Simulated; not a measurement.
Born–Oppenheimer molecular dynamics of BClFH2N (6 atoms, charge 0, multiplicity 1). It goes on from the last frame of an earlier run, with new velocities.

Computed with RKS revPBE-D4/def2-SVP.

| Quantity | Value |
| --- | --- |
| ensemble | NVE (velocity Verlet) |
| time step | 1 fs |
| steps asked | 250 |
| starting velocities drawn for | 1000 K |
| masses | H 10 u |
| seed | 579120 |

Frames 1 fs apart, positions in Å, forces in eV/Å.

Velocities at 130 fs (Å/ps):

```
B 1.21 -0.76 -3.11
N 6.21 -0.54 -1.78
H -8.07 -0.91 6.04
H -8.84 1.10 1.45
F 0.53 -0.58 -4.55
Cl 1.66 0.70 1.98
```

```xyz
6
Properties=species:S:1:pos:R:3:forces:R:3 time_fs=130 energy_less_start_eV=0.353 T=322
B 0.030 0.012 0.041 1.87 -0.05 0.54
N 0.007 -0.062 1.497 1.91 1.09 -0.87
H -0.971 -0.095 1.730 -0.58 0.11 1.10
H 0.698 0.365 2.226 -1.58 -1.09 -1.82
F 1.171 0.086 -0.759 -1.43 0.02 1.32
Cl -1.540 -0.099 -0.775 -0.18 -0.08 -0.27
6
Properties=species:S:1:pos:R:3:forces:R:3 time_fs=131 energy_less_start_eV=0.325 T=374
B 0.032 0.011 0.038 1.88 -0.03 0.60
N 0.014 -0.062 1.495 0.95 0.98 -0.75
H -0.979 -0.096 1.737 0.15 0.12 0.85
H 0.689 0.365 2.226 -1.36 -1.01 -1.71
F 1.171 0.086 -0.763 -1.41 0.02 1.31
Cl -1.538 -0.098 -0.773 -0.22 -0.08 -0.30
6
Properties=species:S:1:pos:R:3:forces:R:3 time_fs=132 energy_less_start_eV=0.302 T=418
B 0.036 0.011 0.036 1.81 -0.02 0.65
N 0.021 -0.061 1.493 0.01 0.83 -0.67
H -0.988 -0.097 1.744 0.84 0.13 0.59
H 0.678 0.365 2.225 -1.08 -0.88 -1.53
F 1.170 0.085 -0.767 -1.35 0.02 1.27
Cl -1.537 -0.098 -0.771 -0.23 -0.09 -0.31
6
Properties=species:S:1:pos:R:3:forces:R:3 time_fs=133 energy_less_start_eV=0.287 T=448
B 0.041 0.010 0.034 1.65 0.00 0.67
N 0.029 -0.060 1.490 -0.88 0.66 -0.62
H -0.995 -0.097 1.752 1.43 0.14 0.34
H 0.666 0.364 2.223 -0.75 -0.72 -1.30
F 1.169 0.085 -0.770 -1.23 0.02 1.21
Cl -1.535 -0.097 -0.770 -0.21 -0.09 -0.30
6
Properties=species:S:1:pos:R:3:forces:R:3 time_fs=134 energy_less_start_eV=0.280 T=462
B 0.048 0.009 0.033 1.41 0.01 0.68
N 0.036 -0.059 1.486 -1.67 0.46 -0.62
H -1.001 -0.098 1.761 1.89 0.14 0.11
H 0.653 0.362 2.219 -0.39 -0.54 -1.01
F 1.167 0.084 -0.772 -1.07 0.03 1.12
Cl -1.534 -0.096 -0.768 -0.18 -0.10 -0.29
6
Properties=species:S:1:pos:R:3:forces:R:3 time_fs=135 energy_less_start_eV=0.280 T=462
B 0.056 0.008 0.033 1.10 0.01 0.68
N 0.042 -0.057 1.482 -2.34 0.25 -0.65
H -1.005 -0.098 1.769 2.24 0.13 -0.10
H 0.640 0.359 2.214 -0.01 -0.33 -0.67
F 1.165 0.084 -0.774 -0.86 0.03 1.01
Cl -1.532 -0.096 -0.766 -0.12 -0.10 -0.27
6
Properties=species:S:1:pos:R:3:forces:R:3 time_fs=136 energy_less_start_eV=0.284 T=454
B 0.065 0.007 0.033 0.71 0.01 0.65
N 0.046 -0.055 1.478 -2.86 0.04 -0.68
H -1.007 -0.098 1.777 2.46 0.13 -0.30
H 0.627 0.357 2.209 0.36 -0.12 -0.32
F 1.162 0.083 -0.775 -0.62 0.04 0.88
Cl -1.531 -0.095 -0.765 -0.06 -0.10 -0.24
6
Properties=species:S:1:pos:R:3:forces:R:3 time_fs=137 energy_less_start_eV=0.290 T=443
B 0.075 0.006 0.033 0.27 0.01 0.61
N 0.048 -0.053 1.473 -3.23 -0.15 -0.69
H -1.007 -0.098 1.785 2.57 0.12 -0.46
H 0.614 0.354 2.203 0.71 0.07 0.02
F 1.159 0.083 -0.776 -0.34 0.06 0.73
Cl -1.530 -0.095 -0.763 0.01 -0.10 -0.21
6
Properties=species:S:1:pos:R:3:forces:R:3 time_fs=138 energy_less_start_eV=0.294 T=435
B 0.085 0.006 0.035 -0.20 -0.01 0.55
N 0.048 -0.051 1.468 -3.43 -0.30 -0.65
H -1.004 -0.098 1.793 2.57 0.10 -0.61
H 0.602 0.351 2.197 1.02 0.23 0.32
F 1.156 0.082 -0.776 -0.04 0.07 0.58
Cl -1.528 -0.094 -0.762 0.08 -0.10 -0.19
6
Properties=species:S:1:pos:R:3:forces:R:3 time_fs=139 energy_less_start_eV=0.294 T=435
B 0.095 0.005 0.036 -0.68 -0.02 0.45
N 0.046 -0.049 1.462 -3.43 -0.39 -0.52
H -0.999 -0.098 1.800 2.45 0.08 -0.72
H 0.591 0.348 2.192 1.26 0.35 0.54
F 1.152 0.082 -0.776 0.26 0.09 0.42
Cl -1.527 -0.094 -0.761 0.14 -0.10 -0.18
6
Properties=species:S:1:pos:R:3:forces:R:3 time_fs=140 energy_less_start_eV=0.289 T=445
B 0.104 0.004 0.038 -1.15 -0.04 0.33
N 0.041 -0.048 1.456 -3.23 -0.42 -0.29
H -0.991 -0.098 1.806 2.22 0.05 -0.80
H 0.581 0.346 2.187 1.41 0.40 0.67
F 1.149 0.081 -0.776 0.57 0.11 0.26
Cl -1.526 -0.093 -0.759 0.19 -0.11 -0.17
6
Properties=species:S:1:pos:R:3:forces:R:3 time_fs=141 energy_less_start_eV=0.281 T=461
B 0.112 0.003 0.041 -1.58 -0.06 0.17
N 0.034 -0.046 1.450 -2.82 -0.38 0.03
H -0.981 -0.098 1.812 1.86 0.02 -0.83
H 0.573 0.344 2.183 1.49 0.40 0.68
F 1.146 0.081 -0.776 0.84 0.13 0.13
Cl -1.524 -0.093 -0.758 0.22 -0.11 -0.18
```

Of the whole run (250 fs, mean temperature of the second half 528 K): The conserved energy stayed within 0.66 meV per atom of its start (net change 0.37 meV per atom), so the integration is sound. Over the second half the temperature averaged 0.53 of the 1000 K drawn at the start: a run that starts near a minimum puts about half its kinetic energy into the potential. A run of 0.25 ps of so small a system gives no equilibrium averages.

Run time: 5.8 min on 1 thread of AMD EPYC 7R43 64-Core Processor (Zen 3) (shared host), peak memory 0.13 GiB.
